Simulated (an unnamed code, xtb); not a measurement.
# Two structures of C2H7AlS2

We compare X, `[CH3][Al]([SH])[CH2]S`, a singlet, with Y, a singlet given by its coordinates. Both are isolated molecules in the gas phase, relaxed with B3LYP-D3(BJ)/def2-SVP; the shapes shown needn't be the lowest conformers.

X (Å):

```xyz
12

C    -1.9098    0.2754   -0.7140
C     1.3864    0.0523    0.3468
Al   -0.3795    0.9429    0.3026
S    -0.5739    2.7725    1.4900
S     2.7708    1.0365    1.0592
H    -2.7620    0.0588   -0.0469
H    -2.2613    1.0315   -1.4374
H    -1.6798   -0.6448   -1.2754
H     0.7065    2.6482    1.9314
H     1.3016   -0.8181    1.0227
H     1.6827   -0.3660   -0.6300
H     2.6640    2.1147    0.2482
```

Y (Å):

```xyz
12

C     0.8001    1.2024    1.7010
C     1.2998    0.5682   -1.6367
Al    1.8070    0.3790    0.2403
S     3.6209   -0.8237    0.6005
S    -0.0094   -0.7617   -1.3777
H    -0.1408    1.6612    1.3539
H     1.3930    1.9956    2.1883
H     0.5455    0.4668    2.4825
H     3.4146   -0.9322    1.9339
H     0.8390    1.4616   -2.0780
H     1.9975    0.1307   -2.3655
H    -0.9388    0.0337   -0.7976
```

Close contacts (Å): C1–Al3 1.96, C2–Al3 1.95, C2–S5 1.88, Al3–S4 2.21, Al3–S5 2.69, C1–H6 1.10, C1–H7 1.10, C1–H8 1.10, C2–H10 1.10, C2–H11 1.10, S4–H9 1.35, S5–H12 1.35.

Problem. Estimate which is lower in electronic energy at CCSD(T)/def2-SVP + ΔMP2/def2-TZVPP, and by roughly how much.

Solution. The CCSD(T)/def2-SVP + ΔMP2/def2-TZVPP calculation puts structure Y lower, by 0.121 eV.

How the difference moves with the method:

```csv
level,geometry,E(Y) − E(X) (eV),departure from the last row (eV),"job, with rough time for the two"
GFN2-xTB,GFN2-xTB,−0.145,−0.023,optimisation
HF/STO-3G,GFN2-xTB,+0.264,+0.385,"single point, 1.1 s"
r2SCAN-D4/def2-SVP,GFN2-xTB,−0.066,+0.056,"single point, 7.2 s"
B3LYP-D3(BJ)/def2-SVP,B3LYP-D3(BJ)/def2-SVP,−0.067,+0.054,"optimisation, 2.2 min"
HF/def2-SVP,B3LYP-D3(BJ)/def2-SVP,−0.074,+0.047,part of the CCSD(T) run
MP2/def2-SVP,B3LYP-D3(BJ)/def2-SVP,−0.095,+0.026,part of the CCSD(T) run
CCSD(T)/def2-SVP,B3LYP-D3(BJ)/def2-SVP,−0.100,+0.021,single point
CCSD(T)/def2-SVP + ΔMP2/def2-TZVPP,B3LYP-D3(BJ)/def2-SVP,−0.121,,"single point, 72 s"
```

HF/STO-3G puts the two in the other order. The largest departure from CCSD(T)/def2-SVP + ΔMP2/def2-TZVPP is that of HF/STO-3G, 0.385 eV. The last row adds to CCSD(T) the change of the MP2 difference between the two basis sets, here −0.021 eV.

With thermal terms from frequencies at re-optimised GFN2-xTB minima (ideal gas, soft modes damped towards free rotors, one conformer each, 298.15 K, 1 atm): on the last row, ΔE + ΔZPE = −0.124, ΔH = −0.123, ΔG = −0.130 eV.

The correlated steps freeze 17 core orbitals. Run with the unnamed code, xtb 6.7.1; the last row on 2 threads of Intel(R) Xeon(R) Processor @ 2.50GHz (Skylake/Cascade Lake) on a shared host.
